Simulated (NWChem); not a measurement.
System: CH$_{4}$N$_{2}$O$_{2}$Si; SMILES N[Si@@]1(O)N=CO1

Here is an NWChem input.

```
start job
memory heap 200 mb stack 900 mb global 1100 mb
geometry units angstroms noautosym nocenter noautoz
  N     -1.267067     1.395657     0.212789
  Si     0.030464     0.328996     0.136929
  O      1.391383     1.242222     0.054797
  N     -0.108832    -1.151091     1.101868
  C     -0.053644    -1.737818    -0.038741
  O      0.086073    -0.924557    -1.115514
  H     -1.220868     2.346958    -0.127778
  H     -2.175097     1.126804     0.566899
  H      2.177402     0.807914    -0.290085
  H     -0.109028    -2.820281    -0.238947
end
basis spherical
  N library 6-31g*
  Si library 6-31g*
  O library 6-31g*
  C library 6-31g*
  H library 6-31g*
end
dft
  xc hfexch
  iterations 150
  mulliken
end
task dft energy
esp
  recalculate
  probe 0.07
  range 0.3
  factor 1.0
  spacing 0.02
end
task esp
```

Structure relaxed at the PBE0/def2-SVP level.

Atomic charges in e: unrestrained fits to the electrostatic potential beside Mulliken populations; buried atoms are poorly determined by the fit.

Atoms are numbered as in the input.

Predict the main results of this run. (Hartree-Fock/6-31G* (spherical d).) Quantities: ESP N1; Mulliken N1; ESP Si2; Mulliken Si2; ESP O3; Mulliken O3; ESP N4; Mulliken N4; ESP C5; Mulliken C5; relative RMS misfit of the potential (%).


```
Quantity                                  Result
----------------------------------------  ------
ESP N1                                     -1.21
Mulliken N1                                -1.06
ESP Si2                                     1.66
Mulliken Si2                                1.44
ESP O3                                     -0.83
Mulliken O3                                -0.87
ESP N4                                     -0.90
Mulliken N4                                -0.67
ESP C5                                      0.61
Mulliken C5                                 0.42
relative RMS misfit of the potential (%)      18
```
